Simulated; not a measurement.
Geometry (Å), basis def2-TZVPD:
```xyz
2

Tl     0.00000     0.00000    -0.45036
Cl     0.00000     0.00000     2.14583
```

Output of a run of the program:

```
WARN dft: RAYON_NUM_THREADS=1 ignored (pool sized by the plan → 1); use --threads N
Functional definition: CAM-B3LYP
integrals: 0.04 GiB planned
787 factors; their error is unknown
integrals: 0.07 GiB planned
216 factors; integrals over basis functions are off by at most 4.8e-5 eV
mean field: 0.49 GiB planned
mean field evaluation 1: about -17214.3540 eV, gradient 8.2e0 eV
mean field evaluation 2: about -17214.4683 eV, gradient 9.5e0 eV
mean field evaluation 4: about -17214.8704 eV, gradient 5.7e-1 eV
mean field evaluation 8: about -17214.9317 eV, gradient 6.5e-2 eV
mean field evaluation 16: about -17214.9317 eV, gradient 8.2e-5 eV
mean field evaluation 32: about -17214.8181 eV, gradient 1.6e0 eV
mean field -17214.93172497 eV, -632.6370721927 hartree, gradient 9.4e-6 eV, S^2 2.012248; 3 other end points of the search recorded, 0 dependent functions left out
the calculation of the forces begins
reference -17214.93182806 eV, -632.6370759813 hartree; 20, 18 occupied and 82, 84 virtual orbitals, 787 factors
Total energy: -17214.93182806 eV, -632.6370759813 hartree
Atom 0 at    -0.000000    -0.000000    -0.450359 Å, force    -0.000000     0.000000     0.178377 eV/Å
Atom 1 at     0.000000     0.000000     2.145827 Å, force     0.000000    -0.000000    -0.178377 eV/Å
Dipole moment:    -0.000000    -0.000000    -0.284528 e Å
```

Write an input that produces this run.

One answer among several that fit: 
Input:
```yaml
crystal:
  periodic: [false, false, false]
  atoms:
    - {symbol: Tl, position_ang: [-0.00000000, -0.00000000, -0.45035874]}
    - {symbol: Cl, position_ang: [0.00000000, 0.00000000, 2.14582694]}
basis:
  gaussian:
    orbitals: def2-TZVPD
hamiltonian:
  xc: {name: CAM-B3LYP}
magnetization: {spin_polarized: true, initial_magnetization: 2}
output: {forces: true}
```
